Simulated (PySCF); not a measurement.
CH6O2SeSi.
SMILES with atom numbers: `[CH3:1][O:2][Si@@H:3]([OH:4])[SeH:5]` (hydrogens: H6, H7, H8 on C1; H9 on Si3; H10 on O4; H11 on Se5)

Computed with PySCF, PBE0-D3(BJ)/def2-SVP geometry optimisation, gas phase.

Task: What internal coordinates does the optimisation give?

Result: 
```
               bond  length (pm)   order
              C1–O2        140.2  single
             O2–Si3        165.1  single
             Si3–O4        164.7  single
            Si3–Se5        228.5  single
C1–H6, C1–H7, C1–H8        110.3  single
             Si3–H9        148.4  single
             O4–H10         96.3  single
            Se5–H11        147.1  single
```

Bonds in one row agree within 1 pm and their mean is given. Orders are formal, as drawn. A selection of angles:
```
      angle  degrees
   O2–C1–H6    112.0
   O2–C1–H8    108.6
   H6–C1–H7    108.0
  C1–O2–Si3    126.2
  O2–Si3–O4    109.3
 O2–Si3–Se5    104.8
  O2–Si3–H9    112.9
 O4–Si3–Se5    112.8
  O4–Si3–H9    105.8
 Se5–Si3–H9    111.5
 Si3–O4–H10    116.2
Si3–Se5–H11     92.6
```

Torsions: C1–O2–Si3–O4 177° (antiperiplanar); H10–O4–Si3–O2 68° (synclinal); H11–Se5–Si3–O2 169° (antiperiplanar).

Of the pairs four or more bonds apart, Se5···H6 is among the closest relative to their van der Waals radii: 3.17 Å, 102 % of the sum of Bondi's values. Se5 (selenium bonded to Si and H) is bent (angle 92.6°). Si3 (oxygen-bound silicon) is distorted tetrahedral (angles from 104.8° to 112.9°).

Point group: C1 (no symmetry element, even within 0.4 Å). No PBE0-D3(BJ)/def2-SVP frequencies stand behind this structure, so it isn't proved a minimum. The numbers are those of one conformer (C1–O2–Si3–O4 177°, O2–Si3–O4–H 68°, O2–Si3–Se5–H 169°).

Run time: the PBE0-D3(BJ)/def2-SVP geometry optimisation behind this (11 atoms in its input) took 3.5 min (wall time) on one thread of Arm Neoverse N1, with a peak memory of 0.51 GiB. The host was shared with other jobs.
